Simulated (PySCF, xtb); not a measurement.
C5H7F, SMILES F/C=C(/C)C=C.

xtb 6.7.1 with GFN2-xTB at its own geometry gives an orbital gap of 3.65 eV and a dipole moment of 2.36 D.

Geometry optimised at B3LYP-D3(BJ)/def2-SVP. Other conformers were not sampled.

Problem. What does PySCF with M06-2X/def2-TZVP give? (The exact figures need the calculation; the answer reports its results.)

Solution. gap 7.76 eV (levels -7.76 and 0.00 eV), dipole 1.55 D.
